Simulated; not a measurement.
Minus the highest occupied eigenvalue as an estimate of the ionisation energy, Gd20+ to Gd39+. The LB94 potential has the -1/r tail that LDA and GGA lack but no energy functional. Calculated with a radial shooting solver on a logarithmic mesh with Libxc functionals: Dirac Kohn-Sham, LB94 model potential, spin-unpolarised, spherical densities, finite nucleus; open shells fill j = l - 1/2 first; Fermi nuclear charge, rms radius 5.1569 fm.

| species | configuration | HOMO | -e(HOMO) (eV) | <r> (bohr) | IE, NIST (eV) | kind |
|---|---|---|---|---|---|---|
| Gd20+ | [Kr] 4d8 | 4d5/2 | 640.30 | 0.576 | 639 | theory |
| Gd21+ | [Kr] 4d7 | 4d5/2 | 679.50 | 0.569 | 680 | theory |
| Gd22+ | [Kr] 4d6 | 4d5/2 | 719.37 | 0.562 | 719 | theory |
| Gd23+ | [Kr] 4d5 | 4d5/2 | 759.91 | 0.556 | 761 | theory |
| Gd24+ | [Kr] 4d4 | 4d3/2 | 809.27 | 0.543 | 810 | theory |
| Gd25+ | [Kr] 4d3 | 4d3/2 | 851.56 | 0.538 | 851 | theory |
| Gd26+ | [Kr] 4d2 | 4d3/2 | 894.51 | 0.532 | 895 | theory |
| Gd27+ | [Kr] 4d1 | 4d3/2 | 938.13 | 0.526 | 937 | theory |
| Gd28+ | [Kr] | 4p3/2 | 1101.7 | 0.525 | 1100 | theory |
| Gd29+ | [Ar] 3d10 4s2 4p5 | 4p3/2 | 1146.2 | 0.521 | 1142 | theory |
| Gd30+ | [Ar] 3d10 4s2 4p4 | 4p3/2 | 1191.2 | 0.517 | 1189 | theory |
| Gd31+ | [Ar] 3d10 4s2 4p3 | 4p3/2 | 1236.7 | 0.512 | 1233 | theory |
| Gd32+ | [Ar] 3d10 4s2 4p2 | 4p1/2 | 1329.1 | 0.490 | 1321 | theory |
| Gd33+ | [Ar] 3d10 4s2 4p1 | 4p1/2 | 1377.3 | 0.486 | 1368 | theory |
| Gd34+ | [Ar] 3d10 4s2 | 4s1/2 | 1498.1 | 0.484 | 1481 | theory |
| Gd35+ | [Ar] 3d10 4s1 | 4s1/2 | 1547.6 | 0.480 | 1532.3 | semi-emp. |
| Gd36+ | [Ar] 3d10 | 3d5/2 | 2605.3 | 0.216 | 2621 | theory |
| Gd37+ | [Ar] 3d9 | 3d5/2 | 2710.0 | 0.214 | 2720 | theory |
| Gd38+ | [Ar] 3d8 | 3d5/2 | 2816.3 | 0.212 | 2827 | theory |
| Gd39+ | [Ar] 3d7 | 3d5/2 | 2924.1 | 0.210 | 2941 | theory |

Reference values: NIST Atomic Spectra Database (exp. = measured, semi-emp. = semi-empirical, theory = theoretical value adopted there). Spin polarisation and multiplet splitting are left out.

Beside tabulated values, note that spin-unpolarised runs miss the spin-polarisation part of the exchange energy of open shells.

Cost: 20 timed runs behind this took 0.07 to 0.11 s of wall time each (median 0.095 s), on one thread (processor not recorded).
